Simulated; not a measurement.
Results of a calculation; reference values are marked as such.
Species: Tl. Configuration: [Hg] 7p1 (not the ground configuration).

Code: a radial shooting solver on a logarithmic mesh with Libxc functionals. Model: Dirac Kohn-Sham, RPBE, spin-unpolarised, spherical densities, finite nucleus; open shells fill j = l - 1/2 first; Fermi nuclear charge, rms radius 5.4759 fm.

Energy parts (eV):
total: -551955.40
kinetic: 639028.64
electron-nucleus: -1393913.08
Hartree: 213332.24
exchange-correlation: -10403.20

Orbitals (lengths in bohr, moments of r in powers of bohr; <r^-3> diverges for s and p1/2):
| orbital | occ. | eigenvalue (eV) | <1/r> | <r^-3> | <r^4> | small-component weight |
|---|---|---|---|---|---|---|
| 1s1/2 | 2 | -85439.49 | 99.37 | - | 3.761e-07 | 9.51e-02 |
| 2s1/2 | 2 | -15203.97 | 24.53 | - | 0.00005418 | 2.19e-02 |
| 2p1/2 | 2 | -14598.90 | 24.49 | - | 0.00003201 | 2.20e-02 |
| 2p3/2 | 4 | -12533.63 | 19.69 | 22400 | 0.00005094 | 1.94e-02 |
| 3s1/2 | 2 | -3631.768 | 8.998 | - | 0.001960 | 7.35e-03 |
| 3p1/2 | 2 | -3357.857 | 8.912 | - | 0.001701 | 7.30e-03 |
| 3p3/2 | 4 | -2898.707 | 7.658 | 5261 | 0.002394 | 6.55e-03 |
| 3d3/2 | 4 | -2445.237 | 7.558 | 921.9 | 0.001576 | 6.44e-03 |
| 3d5/2 | 6 | -2347.170 | 7.276 | 756.6 | 0.001745 | 6.24e-03 |
| 4s1/2 | 2 | -813.6734 | 3.817 | - | 0.04331 | 2.52e-03 |
| 4p1/2 | 2 | -695.4414 | 3.707 | - | 0.04585 | 2.42e-03 |
| 4p3/2 | 4 | -583.8405 | 3.274 | 1284 | 0.06368 | 2.13e-03 |
| 4d3/2 | 4 | -390.5376 | 3.075 | 203.3 | 0.07441 | 1.93e-03 |
| 4d5/2 | 6 | -369.7112 | 2.976 | 163.0 | 0.08210 | 1.86e-03 |
| 4f5/2 | 6 | -120.2232 | 2.625 | 35.23 | 0.1337 | 1.49e-03 |
| 4f7/2 | 8 | -115.6246 | 2.587 | 33.41 | 0.1415 | 1.46e-03 |
| 5s1/2 | 2 | -134.5210 | 1.570 | - | 1.083 | 6.60e-04 |
| 5p1/2 | 2 | -94.8658 | 1.445 | - | 1.500 | 5.73e-04 |
| 5p3/2 | 4 | -74.7049 | 1.284 | 227.7 | 2.220 | 4.82e-04 |
| 5d3/2 | 4 | -20.8408 | 0.9756 | 22.25 | 8.184 | 2.89e-04 |
| 5d5/2 | 6 | -18.6360 | 0.9359 | 17.18 | 9.758 | 2.68e-04 |
| 6s1/2 | 2 | -13.0280 | 0.5328 | - | 68.03 | 9.02e-05 |
| 7p1/2 | 1 | -1.1393 | 0.1261 | - | 16270 | 5.53e-06 |
| 7p3/2 | 0 | -1.0039 | 0.1204 | 1.670 | 20710 | 5.40e-06 |

The highest occupied level is 7p1/2 at -1.139 eV. Summed over all electrons, <r^2> = 158.5 bohr^2, which gives a Langevin (diamagnetic) susceptibility term of -126 x 10^-6 cm^3/mol. The electron density at the nucleus is 2.525e+06 e/bohr^3. The density falls to 0.001 e/bohr^3 at r = 3.97 bohr.

The calculation behind this took 0.15 s on one thread (processor not recorded).
